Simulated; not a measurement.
Reaction (ligand exchange at the Si–C bond): `NC([SiH3])S[SiH3]` + `CO[Si](O)(O)O` → `CO[Si](O)(O)O[SiH3]` + `NCS[SiH3]`

Calculated with an electronic-structure code (gas phase, PBE0-D4/def2-TZVP geometries, no zero-point term in ΔE). CCSD(T)/CBS is the MP2 limit (def2-TZVPP, def2-QZVPP) plus CCSD(T) − MP2 in def2-TZVPP, frozen cores. DFT in def2-TZVPP. B3LYP here is the variant with VWN-RPA as its local correlation; programs differ in this. Each species was taken in one conformer, which may not be the lowest.

`NC([SiH3])S[SiH3]`:

```xyz
14

N    -0.594    0.769   -1.953
C    -0.142    0.135   -0.757
Si   -1.190   -1.386   -0.353
S    -0.198    1.273    0.741
Si    1.511    0.617    1.818
H    -0.051    1.592   -2.182
H    -1.569    1.034   -1.903
H     0.905   -0.154   -0.883
H    -0.744   -1.972    0.935
H    -1.074   -2.405   -1.430
H    -2.604   -0.937   -0.249
H     1.347   -0.757    2.362
H     2.700    0.614    0.922
H     1.703    1.575    2.932
```

`CO[Si](O)(O)O`:

```xyz
12

C    -0.809   -0.043   -1.707
O    -0.237   -0.764   -0.640
Si    0.343   -0.065    0.709
O     0.862   -1.348    1.573
O     1.515    1.030    0.407
O    -0.771    0.836    1.492
H    -1.106   -0.756   -2.478
H    -0.095    0.666   -2.141
H    -1.695    0.515   -1.385
H     1.254   -1.153    2.425
H     2.294    0.706   -0.046
H    -1.555    0.375    1.792
```

`CO[Si](O)(O)O[SiH3]`:

```xyz
15

C     1.041   -2.071    0.477
O     0.351   -1.149    1.291
Si   -0.525    0.098    0.724
O    -1.892   -0.334   -0.052
O    -0.937    1.000    2.015
O     0.362    0.894   -0.373
Si    0.232    1.815   -1.723
H     0.348   -2.649   -0.143
H     1.584   -2.759    1.127
H     1.758   -1.564   -0.176
H    -2.637   -0.595    0.490
H    -0.310    1.028    2.739
H     1.493    2.582   -1.869
H    -0.912    2.756   -1.613
H     0.045    0.947   -2.914
```

`NCS[SiH3]`:

```xyz
11

N    -1.624   -1.527   -0.141
C    -0.536   -0.659   -0.501
S    -0.807    0.958    0.320
Si    1.211    1.605    0.469
H    -1.642   -2.352   -0.727
H    -1.561   -1.816    0.827
H    -0.552   -0.502   -1.580
H     0.463   -1.018   -0.220
H     2.031    0.606    1.208
H     1.178    2.892    1.207
H     1.840    1.812   -0.863
```

Question: Is it downhill or uphill in electronic energy at CCSD(T)/CBS, and by how much? (Estimate.)

Answer: The calculation gave: Downhill: ΔE = -26.6 kcal/mol.

Question: What do these levels give: r2SCAN-D4, PBE0-D4, B3LYP-D4, ωB97M-V, B2PLYP, PBE, r2SCAN, SCS-MP2/def2-TZVPP, CCSD/def2-TZVPP, MP2/def2-QZVPP, MP2/CBS(def2), CCSD/CBS(def2)? (Estimate.)

Answer: The calculation gave: r2SCAN-D4 -25.3, PBE0-D4 -24.2, B3LYP-D4 -26.7, ωB97M-V -26.4, B2PLYP -27.9, PBE -22.6, r2SCAN -25.5, SCS-MP2/def2-TZVPP -28.3, CCSD/def2-TZVPP -28.3, MP2/def2-QZVPP -26.6, MP2/CBS(def2) -26.3, CCSD/CBS(def2) -28.1 kcal/mol.

Largest T1 diagnostic among the species: 0.012.

The D4 term adds +1.4 kcal/mol with B3LYP and +0.7 kcal/mol with PBE0; it sums over pairs of atoms, weighted by their polarisabilities, and B3LYP, whose exchange is more repulsive, gets the larger term. From PBE to PBE0 (25 % exact exchange), in def2-TZVPP and without D4, ΔE moves by −2.3 kcal/mol.

Wall-clock times of runs on species here (11 to 15 atoms): PBE0-D4/def2-TZVPP single point (4 runs), 2.2 to 3.4 s each on 2 to 4 threads, plus one NVIDIA H100 GPU for 2 of the runs; r2SCAN-D4/def2-TZVPP single point (4 runs), 3.3 to 5.5 s each on 2 to 4 threads, plus one NVIDIA H100 GPU for 2 of the runs; wB97M-V/def2-TZVPP single point (4 runs), 4.6 to 13 s each on 2 to 4 threads, plus one NVIDIA H100 GPU for 2 of the runs; MP2/def2-QZVPP single point (4 runs), 4.8 to 27 s each on 2 to 4 threads, plus one NVIDIA H100 GPU for 2 of the runs; CCSD(T)/def2-TZVPP single point (4 runs), 6 s to 6 min each on 2 to 4 threads, plus one NVIDIA H100 GPU for 2 of the runs; PBE0-D4/def2-TZVP vibrational analysis (2 runs), 1.7 to 3.2 min each on 4 threads. They ran on various AMD EPYC, Arm Neoverse and Intel Xeon processors. The hosts and some GPUs were shared, so the times are rough. The program was a development build.
